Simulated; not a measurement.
Species: Mc21+. Configuration: [Xe] 4f14 5d10 5f(5/2: 6, 7/2: 7) 6s1 6p(1/2: 2, 3/2: 0) (not the ground configuration).

Method: Dirac Kohn-Sham, PBE, spin-unpolarised, spherical densities, finite nucleus; Fermi nuclear charge, rms radius 6.1 fm (estimated from 0.836 A^(1/3) + 0.57 fm); computed with a radial shooting solver on a logarithmic mesh with Libxc functionals.

Energy parts (hartree):
part                        energy
total                  -50827.6008
kinetic                 74996.5363
electron-nucleus      -141457.2198
Hartree                 16358.5551
exchange-correlation     -725.4724

Orbitals (lengths in bohr, moments of r in powers of bohr):
| orbital | occ. | eigenvalue (hartree) | <r^2> | small-component weight |
|---|---|---|---|---|
| 1s1/2 | 2 | -7582.998 | 0.0001280 | 2.20e-01 |
| 2s1/2 | 2 | -1574.586 | 0.001805 | 5.49e-02 |
| 2p1/2 | 2 | -1540.004 | 0.001140 | 5.58e-02 |
| 2p3/2 | 4 | -1075.123 | 0.002287 | 4.11e-02 |
| 3s1/2 | 2 | -436.4848 | 0.01202 | 1.93e-02 |
| 3p1/2 | 2 | -418.4577 | 0.01040 | 1.95e-02 |
| 3p3/2 | 4 | -305.4945 | 0.01637 | 1.51e-02 |
| 3d3/2 | 4 | -276.2053 | 0.01194 | 1.50e-02 |
| 3d5/2 | 6 | -257.5999 | 0.01344 | 1.41e-02 |
| 4s1/2 | 2 | -137.8335 | 0.05401 | 7.59e-03 |
| 4p1/2 | 2 | -128.7450 | 0.05202 | 7.55e-03 |
| 4p3/2 | 4 | -96.22397 | 0.07574 | 5.87e-03 |
| 4d3/2 | 4 | -81.88453 | 0.07146 | 5.63e-03 |
| 4d5/2 | 6 | -76.78904 | 0.07807 | 5.30e-03 |
| 4f5/2 | 6 | -58.01731 | 0.06609 | 4.94e-03 |
| 4f7/2 | 8 | -56.50235 | 0.06896 | 4.80e-03 |
| 5s1/2 | 2 | -48.26580 | 0.2054 | 2.95e-03 |
| 5p1/2 | 2 | -44.09396 | 0.2110 | 2.85e-03 |
| 5p3/2 | 4 | -34.46997 | 0.2998 | 2.18e-03 |
| 5d3/2 | 4 | -28.29683 | 0.3292 | 1.95e-03 |
| 5d5/2 | 6 | -26.93006 | 0.3573 | 1.82e-03 |
| 5f5/2 | 6 | -19.47098 | 0.4311 | 1.45e-03 |
| 5f7/2 | 7 | -19.14347 | 0.4467 | 1.41e-03 |
| 6s1/2 | 1 | -21.03143 | 0.7291 | 1.08e-03 |
| 6p1/2 | 2 | -19.30850 | 0.7846 | 1.01e-03 |
| 6p3/2 | 0 | -16.45678 | 1.059 | 8.05e-04 |

The highest occupied level is 5f7/2 at -520.92 eV. Summed over all electrons, <r^2> = 15.98 bohr^2, which gives a Langevin (diamagnetic) susceptibility term of -12.7 x 10^-6 cm^3/mol. The density falls to 0.001 e/bohr^3 at r = 1.77 bohr.

The run behind this took 0.24 s (wall time) on one thread (processor not recorded).
